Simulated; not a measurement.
Species: Au III. Configuration: [Xe] 4f14 5d9 (the NIST ground configuration).

All-electron calculation, Dirac Kohn-Sham, PBE, spin-unpolarised, spherical densities, point nucleus; open shells fill j = l - 1/2 first. Program: a radial shooting solver on a logarithmic mesh with Libxc functionals.

Energy parts (hartree):
part                       energy
total                 -19046.9950
kinetic                21891.3543
electron-nucleus      -47925.9379
Hartree                 7352.4463
exchange-correlation    -364.8577

Orbitals (lengths in bohr, moments of r in powers of bohr; <r^-3> diverges for s and p1/2; r(max) is where P^2 peaks):
orbital  occ.  eigenvalue (hartree)       <r^4>      <r^2>  <r^-3>   r(max)  small-component weight
1s1/2       2             -2964.866   4.244e-07  0.0003930       -  0.01041                9.01e-02
2s1/2       2             -523.3357  0.00006183   0.005935       -  0.06037                2.06e-02
2p1/2       2             -501.7961  0.00003677   0.004202       -  0.04446                2.07e-02
2p3/2       4             -434.3275  0.00005699   0.005390   20510  0.05184                1.84e-02
3s1/2       2             -124.1118    0.002249    0.03855       -   0.1699                6.89e-03
3p1/2       2             -114.4462    0.001963    0.03516       -   0.1586                6.83e-03
3p3/2       4             -99.55749    0.002711    0.04159    4768   0.1736                6.17e-03
3d3/2       4             -83.54677    0.001799    0.03190   832.6   0.1352                6.05e-03
3d5/2       6             -80.34761    0.001982    0.03365   690.6   0.1393                5.87e-03
4s1/2       2             -27.55805     0.05059     0.1870       -   0.3831                2.33e-03
4p1/2       2             -23.43821     0.05406     0.1909       -   0.3814                2.24e-03
4p3/2       4             -19.86794     0.07402     0.2236    1147   0.4122                1.98e-03
4d3/2       4             -13.13752     0.08867     0.2362   179.5   0.4052                1.78e-03
4d5/2       6             -12.47277     0.09756     0.2479   145.5   0.4147                1.71e-03
4f5/2       6              -3.84339      0.1818     0.2973   30.27   0.3733                1.34e-03
4f7/2       8              -3.70332      0.1928     0.3058   28.75   0.3779                1.31e-03
5s1/2       2              -4.76319       1.352     0.9644       -   0.8489                5.86e-04
5p1/2       2              -3.42759       1.933      1.134       -   0.8972                5.01e-04
5p3/2       4              -2.81895       2.821      1.365   191.7   0.9771                4.23e-04
5d3/2       4              -1.04016       11.21      2.518   17.46    1.181                2.40e-04
5d5/2       5              -0.97759       13.06      2.711   13.67    1.218                2.23e-04
6s1/2       0              -0.83542       66.11      6.661       -    2.137                8.83e-05
6p1/2       0              -0.57931       139.4      9.595       -    2.530                5.99e-05
6p3/2       0              -0.52135       193.2      11.37   18.45    2.788                5.10e-05

The highest occupied level is 5d5/2 at -26.602 eV. The density falls to 0.001 e/bohr^3 at r = 3.51 bohr.

Cost: the calculation behind this took 0.17 s (wall time) on one thread (processor not recorded).
